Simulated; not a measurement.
Reactions of `C[SiH2][S][SbH2]`.

Calculated with an electronic-structure code (gas phase, PBE0-D4/def2-TZVP geometries, no zero-point term in ΔE). CCSD(T)/CBS adds triple-zeta CCSD(T) − MP2 to the extrapolated MP2 energy (def2 sets, frozen cores). This one scheme is used for every species. Functionals use def2-TZVPP. def2 core potentials past Kr. For Br, Sb outer-core shells are correlated without core-valence functions, which leaves a few kJ/mol of doubt a bond. Scalar relativity is left out up to krypton. One conformer a species, not always the lowest.

```csv
reaction,PBE-D4 (kJ/mol)
`C[SiH2][S][SbH2]` + H₂O → `C[SiH2]O` + `[SH][SbH2]`,-14
`C[SiH2][S][SbH2]` + `[SiH3]S` → `C[SiH2]S[SiH3]` + `[SH][SbH2]`,-2
`C[SiH2][S][SbH2]` + `C=CB(N)[SiH3]` → `N[B]([SiH3])[SbH2]` + `C=CS[SiH2]C`,83
`C[SiH2][S][SbH2]` + `CBr` → `C[SiH2]Br` + `C[S][SbH2]`,-30
`C[SiH2][S][SbH2]` + `CSS` → `C[SiH2]SSC` + `[SH][SbH2]`,-1
`C[SiH2][S][SbH2]` + `PS` → `C[SiH2]SP` + `[SH][SbH2]`,1
```

Give the CCSD(T)/CBS values in the same order. (Best estimate.)

Computed: -19, 0, 89, -33, 2, 4 kJ/mol.

Largest T1 diagnostic: 0.014, for `N[B]([SiH3])[SbH2]`.

Wall-clock times of runs on species here: PBE0-D4/def2-TZVP vibrational analysis (14 runs), 0.8 s to 3.3 min each. They ran on 2 to 4 threads of various AMD EPYC and Arm Neoverse processors (where recorded), plus one NVIDIA H100 GPU for one of the runs. Some shared hosts and GPUs; development build.
